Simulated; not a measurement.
Values are calculated unless marked as measured or tabulated.
Kr2+, configuration [Ar] 3d10 4s2 4p4.

Code: a radial shooting solver on a logarithmic mesh with Libxc functionals. Model: scalar-relativistic Kohn-Sham, PBE, spin-polarised, spherical densities, finite nucleus; open shells are filled with parallel spins first; Fermi nuclear charge, rms radius 4.1884 fm.

Energy parts (eV):
total: -75887.890
kinetic: 77625.083
electron-nucleus: -182202.562
Hartree: 31294.644
exchange-correlation: -2605.055

Orbitals (lengths in bohr, moments of r in powers of bohr; r(90%) holds 90 % of the orbital's charge):
| orbital | occ. | eigenvalue (eV) | r(90%) | <r^2> |
|---|---|---|---|---|
| 1s up | 1 | -14184.31 | 0.0742 | 0.002318 |
| 1s down | 1 | -14184.14 | 0.0742 | 0.002318 |
| 2s up | 1 | -1890.082 | 0.284 | 0.03971 |
| 2s down | 1 | -1889.988 | 0.284 | 0.03971 |
| 2p up | 3 | -1674.175 | 0.261 | 0.03137 |
| 2p down | 3 | -1674.013 | 0.261 | 0.03137 |
| 3s up | 1 | -289.4427 | 0.788 | 0.3231 |
| 3s down | 1 | -289.2276 | 0.788 | 0.3229 |
| 3p up | 3 | -220.6748 | 0.824 | 0.3418 |
| 3p down | 3 | -220.4323 | 0.823 | 0.3413 |
| 3d up | 5 | -106.8758 | 0.910 | 0.3800 |
| 3d down | 5 | -106.5784 | 0.906 | 0.3773 |
| 4s up | 1 | -46.9608 | 2.20 | 2.554 |
| 4s down | 1 | -44.8931 | 2.21 | 2.562 |
| 4p up | 3 | -31.8485 | 2.57 | 3.427 |
| 4p down | 1 | -29.8003 | 2.62 | 3.509 |
| 5s up | 0 | -12.8313 | 5.33 | 15.58 |
| 4d up | 0 | -12.7163 | 4.13 | 8.334 |
| 5s down | 0 | -12.1953 | 5.47 | 16.30 |
| 4d down | 0 | -11.3610 | 4.41 | 9.438 |

The highest occupied level is 4p down at -29.800 eV. The electron density at the nucleus is 5.015e+04 e/bohr^3 (large components only). Spin moment in Bohr magnetons: 2. Summed over all electrons, <r^2> = 25.66 bohr^2, which gives a Langevin (diamagnetic) susceptibility term of -20.3 x 10^-6 cm^3/mol. The spin density at the nucleus is -0.8025 e/bohr^3 (1s -0.3387, 2s 0.1013, 3s 0.1127, 4s -0.6778). For comparison, the ionisation energy in NIST's Atomic Spectra Database is 35.84 eV (measured). In exact Kohn-Sham theory the highest level is minus the ionisation energy, but local and semilocal functionals leave it too shallow, through self-interaction and a potential that decays too fast; potentials with the right tail come closer. The density falls to 0.001 e/bohr^3 at r = 3.47 bohr.

Timing: the calculation behind this needed 0.25 s (wall time) on one thread (processor not recorded).
